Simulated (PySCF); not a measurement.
**Löwdin shares of the frontier orbitals**

Zr(C5H4Me)I3, C6H7I3Zr (singlet state).
Cartesian coordinates in Å at the PBE0-D3(BJ)/def2-SVP level; atoms count from 1:
```
atom  x, y, z in Å
Zr1   -0.2899   -0.4570   -1.4880
C2     0.3460    0.5170    0.7178
C3     1.2004    1.7394    0.7965
C4    -1.0747    0.4802    0.6733
C5    -1.4909   -0.8725    0.6306
C6    -0.3306   -1.6863    0.6555
C7     0.7970   -0.8319    0.7113
H8     2.2068    1.5474    0.3996
H9     1.3036    2.0611    1.8456
H10    0.7602    2.5735    0.2317
H11   -1.7311    1.3490    0.6705
H12   -2.5195   -1.2263    0.5682
H13   -0.3133   -2.7748    0.6190
H14    1.8386   -1.1479    0.7379
I15    2.2476   -0.5251   -2.4955
I16   -1.3804    1.8004   -2.5644
I17   -1.5984   -2.5469   -2.6495
```

Theory: TDDFT wB97X-D/def2-SVPD, vertical, gas phase, core orbitals frozen in the response, def2 core potentials past Kr in PySCF 2.14.0, density-fitted response routines. Spin–orbit coupling is left out.

Kohn–Sham orbitals with the atoms that hold most of them (Löwdin shares over 4%, at most four atoms):

| orbital | ε (eV) | atoms |
| --- | --- | --- |
| LUMO+2 | -0.52 | Zr1 67%, I17 9%, I16 9%, I15 9% |
| LUMO+1 | -0.91 | Zr1 58%, I15 12%, I16 10%, I17 5% |
| LUMO | -0.92 | Zr1 58%, I17 13%, I16 8%, I15 6% |
| HOMO | -8.86 | I16 44%, I15 31%, C4 6%, C7 5% |
| HOMO-1 | -8.88 | I17 46%, I15 21%, I16 7%, C2 7% |
| HOMO-2 | -8.95 | I17 34%, I15 32%, I16 32% |
| HOMO-3 | -9.84 | I16 33%, I15 32%, Zr1 12%, C2 4% |

(1) How does S1 compare with the orbital gap of 7.94 eV?

Results:

(1) S1 is at 3.65 eV (f = 0.0000), 4.29 eV below the gap, made of HOMO-1→LUMO (49%), HOMO→LUMO+1 (39%). 

For S1 the Löwdin share of zirconium is at most 7% in HOMO-1 and 58% in LUMO (ligand-to-metal charge transfer by this measure).

Next come S2 at 3.78 eV (f 0.0083), HOMO→LUMO+1 (48%), HOMO-1→LUMO (39%); S3 at 3.81 eV (f 0.0088), HOMO→LUMO (66%), HOMO-1→LUMO+1 (23%); S4 at 3.86 eV (f 0.0081), HOMO-1→LUMO+1 (65%), HOMO→LUMO (22%); S5 at 4.01 eV (f 0.011), HOMO-2→LUMO (35%), HOMO-2→LUMO+1 (27%), HOMO→LUMO+2 (23%).

Orbitals of the list HOMO-3 to LUMO+2 that lie within 0.01 eV of each other are written together with a slash and their weights summed (≥ marks a lower bound); for degenerate orbitals outside that list single weights are arbitrary.

The TDDFT wB97X-D/def2-SVPD run behind this (17 atoms in its input) took 11 min on one thread of Intel Xeon at 2.5 GHz, with a peak memory of 1.8 GiB. The host was shared with other jobs.
